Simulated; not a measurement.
Nb, 41 electrons, occupied as [Kr] 4d2 5s1 5d2 (not the ground configuration).

Method: scalar-relativistic Kohn-Sham, r2SCAN, spin-polarised, spherical densities, finite nucleus; open shells are filled with parallel spins first (spin-orbit coupling, left out, can overturn this in heavy ions); meta-GGA in the generalised Kohn-Sham scheme; Fermi nuclear charge, rms radius 4.324 fm; computed with a radial shooting solver on a logarithmic mesh with Libxc functionals.

Energy parts (hartree):
| part | energy |
|---|---|
| total | -3819.63402 |
| kinetic | 3932.95864 |
| electron-nucleus | -9183.85915 |
| Hartree | 1549.96343 |
| exchange-correlation | -118.69694 |

Orbitals (lengths in bohr, moments of r in powers of bohr; r(max) is where P^2 peaks):
| orbital | occ. | eigenvalue (hartree) | <r^4> | <1/r> | r(max) |
|---|---|---|---|---|---|
| 1s up | 1 | -693.2230 | 8.006e-06 | 42.39 | 0.02349 |
| 1s down | 1 | -693.2228 | 8.006e-06 | 42.39 | 0.02349 |
| 2s up | 1 | -97.82457 | 0.001493 | 9.542 | 0.1331 |
| 2s down | 1 | -97.81184 | 0.001492 | 9.543 | 0.1331 |
| 2p up | 3 | -87.30779 | 0.001073 | 9.272 | 0.1065 |
| 2p down | 3 | -87.29849 | 0.001073 | 9.272 | 0.1065 |
| 3s up | 1 | -16.91793 | 0.07796 | 3.263 | 0.3949 |
| 3s down | 1 | -16.91243 | 0.07791 | 3.262 | 0.3949 |
| 3p up | 3 | -13.44637 | 0.08725 | 3.095 | 0.3890 |
| 3p down | 3 | -13.43950 | 0.08713 | 3.095 | 0.3890 |
| 3d up | 5 | -7.79234 | 0.1004 | 2.853 | 0.3354 |
| 3d down | 5 | -7.78049 | 0.09997 | 2.853 | 0.3356 |
| 4s up | 1 | -2.69848 | 3.445 | 1.171 | 1.032 |
| 4s down | 1 | -2.63310 | 3.366 | 1.179 | 1.028 |
| 4p up | 3 | -1.78559 | 5.613 | 1.039 | 1.120 |
| 4p down | 3 | -1.71037 | 5.341 | 1.050 | 1.114 |
| 4d up | 2 | -0.51733 | 27.36 | 0.7361 | 1.416 |
| 4d down | 0 | -0.40503 | 24.05 | 0.7653 | 1.385 |
| 5s up | 1 | -0.39794 | 168.7 | 0.4238 | 2.708 |
| 5p up | 0 | -0.22092 | 434.1 | 0.3379 | 3.262 |
| 5d up | 2 | -0.04546 | 5335 | 0.1789 | 6.064 |
| 6s up | 0 | -0.07521 | 5715 | 0.1682 | 6.927 |

The highest occupied level is 5d up at -1.237 eV. The configuration is held as typed, so some empty levels lie below it. The electron density at the nucleus is 8.403e+04 e/bohr^3 (large components only). Summed over all electrons, <r^2> = 152.2 bohr^2, which gives a Langevin (diamagnetic) susceptibility term of -121 x 10^-6 cm^3/mol. The density falls to 0.001 e/bohr^3 at r = 5.37 bohr.

Time and hardware: the run behind this took 0.23 s of wall time on one thread (processor not recorded).
